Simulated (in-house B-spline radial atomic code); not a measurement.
Ionisation energies with and without relativity, with size and susceptibility from the Dirac run. Dirac energy differences include first-order Breit, QED and recoil terms. NIST's values go from ground level to ground level; the uncertainty of those that are theory runs from under 0.1 % in few-electron ions to several per cent in heavy many-electron ones. Computed with a radial B-spline atomic code at the basis-set limit: non-relativistic Hartree-Fock and Dirac-Hartree-Fock, averages of the configuration (point nuclei without relativity, finite nuclei with it).

```tsv
ion	configuration	configuration after	ionisation non-relativistic (eV)	ionisation Dirac Breit and QED (eV)	tabulated value (eV)	tabulated kind	radius at density 0.001 (bohr)	diamagnetic susceptibility (10⁻⁶ cm³/mol)
Ca3+	[Ne] 3s2 3p5	[Ne] 3s2 3p4	67.04	67.05	67.2732	semi-empirical	2.806	-9.94
Ni3+	[Ar] 3d7	[Ar] 3d6	55.48	55.12	54.92	semi-empirical	2.618	-10.125
Te3+	[Kr] 4d10 5s2 5p1	[Kr] 4d10 5s2	35.81	36.04	37.4155	measured	3.648	-26.229
Ba3+	[Kr] 4d10 5s2 5p5	[Kr] 4d10 5s2 5p4	46.69	47.04	47	semi-empirical	3.572	-30.548
Sm3+	[Xe] 4f5	[Xe] 4f4	?	?	?	semi-empirical	?	?
Gd3+	[Xe] 4f7	[Xe] 4f6	?	?	?	semi-empirical	?	?
Os3+	[Xe] 4f14 5d5	[Xe] 4f14 5d4	41.29	40.04	41	tabulated theory	3.381	-29.189
Th3+	[Rn] 5f1	[Xe] 4f14 5d10 6s2 6p6	?	?	?	measured	?	?
Am3+	[Rn] 5f6	[Rn] 5f5	41.73	33.80	36.8	semi-empirical	3.479	-40.125
Lr3+	[Rn] 5f14	[Rn] 5f13	54.05	42.72	43.6	semi-empirical	3.208	-36.537
```

(1) Fill in the row of Sm3+.

(2) Fill in the row of Gd3+.

(3) Fill in the row of Th3+.

Results:

(1) ionisation non-relativistic (eV): 42.89; ionisation Dirac Breit and QED (eV): 38.48; tabulated value (eV): 41.64; radius at density 0.001 (bohr): 3.31; diamagnetic susceptibility (10⁻⁶ cm³/mol): -28.692.

(2) ionisation non-relativistic (eV): 44.45; ionisation Dirac Breit and QED (eV): 39.68; tabulated value (eV): 44.44; radius at density 0.001 (bohr): 3.241; diamagnetic susceptibility (10⁻⁶ cm³/mol): -27.799.

(3) ionisation non-relativistic (eV): 32.96; ionisation Dirac Breit and QED (eV): 26.56; tabulated value (eV): 28.648; radius at density 0.001 (bohr): 3.681; diamagnetic susceptibility (10⁻⁶ cm³/mol): -41.582.

Cost: 40 timed runs behind this needed 0.03 to 2.3 s of wall time each (median 0.43 s), on one thread (processor not recorded).
